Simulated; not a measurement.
Someone meant to run MP2/STO-3G on C3H6NO (SMILES [CH2]N(C)C=O), doublet (typed; the unrestricted solution is spin-contaminated), geometry from GFN2-xTB.

The program was given this input:
Input:
```yaml
crystal:
  periodic: [false, false, false]
  atoms:
    - {symbol: C, position_ang: [-0.57340588, -1.04248401, -0.84747629]}
    - {symbol: N, position_ang: [0.22580332, -0.27232099, -0.07484776]}
    - {symbol: C, position_ang: [1.57408486, -0.72022017, 0.18317111]}
    - {symbol: C, position_ang: [-0.22793319, 0.90634106, 0.45338122]}
    - {symbol: O, position_ang: [-1.34568634, 1.34977580, 0.28262936]}
    - {symbol: H, position_ang: [-0.19354223, -1.95873990, -1.24751590]}
    - {symbol: H, position_ang: [-1.57037703, -0.70052078, -1.03182152]}
    - {symbol: H, position_ang: [1.56102399, -1.68796428, 0.68836733]}
    - {symbol: H, position_ang: [2.08952465, 0.00057103, 0.81554840]}
    - {symbol: H, position_ang: [2.12384536, -0.82477924, -0.75424729]}
    - {symbol: H, position_ang: [0.53791799, 1.41765245, 1.05811220]}
basis:
  gaussian:
    orbitals: STO-3G
magnetization: {spin_polarized: true, initial_magnetization: 1}
correlation: {method: mp2}
accuracy: tight
```

Output, abridged:

```
Error: YAML parse error: error: line 20 column 1: unknown variant `tight`, expected one of low, medium, high
  --> <input>:20:1
   |
18 | magnetization: {spin_polarized: true, initial_magnetization: 1}
19 | correlation: {method: mp2}
20 | accuracy: tight
   | ^ unknown variant `tight`, expected one of low, medium, high
```

Question: Why isn't this the intended calculation, and what should change?

Answer: accuracy has a value that isn't offered. The program stops before any SCF cycle: `Error: YAML parse error: error: line 20 column 1: unknown variant 'tight', expected one of low, medium, high`. Mend: low, medium or high.
```diff
 correlation: {method: mp2}
-accuracy: tight
```
The mended run converges to -243.43948 Eh.
